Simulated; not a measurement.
Neutral bohrium inside a hard spherical wall (all orbitals vanish at R), configuration held at [Rn] 5f14 6d5 7s2 and not refilled when levels cross. Method: scalar-relativistic Kohn-Sham, PBE, spin-unpolarised, spherical densities, point nucleus; computed with a radial shooting solver on a logarithmic mesh with Libxc functionals. Eigenvalues in eV, with the zero of energy where the potential of the charges vanishes at infinity; a dash marks a level that is unbound or too diffuse for the functional's potential to be trusted. A positive occupied level is held by the wall or, in an anion where self-interaction has pushed it up, behind a barrier. The pressure on the wall is -dE/dV.

| R (bohr) | E (hartree) | kinetic (hartree) | e(6p) | e(5f) | e(7s) | e(6d) | e(7p, empty) | e(7d, empty) | pressure (GPa) |
|---|---|---|---|---|---|---|---|---|---|
| free | -41569.1574 | 53655.932 | -43.681 | -36.136 | -7.350 | -4.392 | -1.129 | - | 0 |
| 20 | -41569.1574 | 53655.933 | -43.681 | -36.136 | -7.350 | -4.392 | -1.129 | - | < 0.0001 |
| 8 | -41569.1544 | 53655.961 | -43.508 | -35.958 | -7.218 | -4.240 | -0.510 | 5.077 | 0.141 |
| 4 | -41568.5325 | 53659.191 | -36.129 | -27.960 | 1.118 | 2.909 | 14.953 | 36.537 | 133 |
| 3 | -41566.1657 | 53669.501 | -24.985 | -15.195 | 22.037 | 16.644 | 48.127 | 85.720 | 1340 |
| 2.5 | -41561.5730 | 53688.835 | -11.244 | -0.020 | 54.748 | 35.540 | 94.911 | 146.97 | 5700 |
| 2 | -41546.3258 | 53749.646 | 23.150 | 32.977 | 142.17 | 83.386 | 208.40 | 284.15 | 32300 |
| 1.5 | -41480.7034 | 53988.467 | 142.55 | 120.57 | 421.91 | 240.96 | 542.43 | 659.43 | 280000 |

Cost: 8 timed runs behind this took 0.25 to 0.31 s of wall time each (median 0.27 s), on one thread (processor not recorded).
